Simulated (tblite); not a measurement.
**Question.** What does the GFN2-xTB structure of `CO[SiH2]O[SiH2]C(=O)O[SiH3]` look like in three dimensions?

**Answer.** 
```
atom  x, y, z in Å
C1    -3.952    0.045    0.493
O2    -2.803    0.331   -0.240
Si3   -1.260    0.123    0.185
O4    -0.511    0.641   -1.156
Si5    0.803    0.953   -2.026
C6     2.313    0.474   -0.947
O7     3.475    0.575   -1.258
O8     1.959    0.000    0.247
Si9    3.068   -0.465    1.393
H10   -4.068   -1.034    0.623
H11   -3.914    0.510    1.481
H12   -4.810    0.434   -0.056
H13   -0.889    0.983    1.306
H14   -0.934   -1.283    0.407
H15    0.839    2.386   -2.300
H16    0.768    0.113   -3.219
H17    3.875   -1.563    0.872
H18    3.894    0.683    1.750
H19    2.137   -0.868    2.438
```

Any rigid rotation of these coordinates is as good. Atoms count from 1 in this order. The O–Si distances run from 1.606 Å (O4–Si5, drawn single) to 1.661 Å (O8–Si9, drawn single), a spread of 0.055 Å. Si9 (oxygen-bound silicon) is distorted tetrahedral (angles from 98.4° to 113.8°). O2 (silyl ether oxygen) is bent (angle 128.6°). The 9 heavy atoms lie in one plane (0.008 Å rms).

Bonds between heavy atoms (Å): C1–O2 1.393, O2–Si3 1.614, Si3–O4 1.621, O4–Si5 1.606, Si5–C6 1.917, C6=O7 1.207, C6–O8 1.333, O8–Si9 1.661.

Structure optimised with GFN2-xTB, isolated species.

Point group: near Cs, missed by 0.29 Å at most; the miss may be what the optimiser left on a soft mode. Its GFN2-xTB frequencies are all real (lowest 20 cm⁻¹). The numbers are those of one conformer (C1–O2–Si3–O4 179°, O2–Si3–O4–Si5 180°, Si3–O4–Si5–C6 0°, O4–Si5–C6–O7 -179°, Si5–C6–O8–Si9 -179°).

All values are computed, not measured.

Wall time of the runs with 19 atoms in the input: GFN2-xTB harmonic vibrations run, 3.3 s; GFN2-xTB geometry optimisation, 9.3 s. They ran on one thread of Intel Xeon at 2.5 GHz. Each time covers all that its run computed. The hosts were shared with other jobs, which can slow a run.
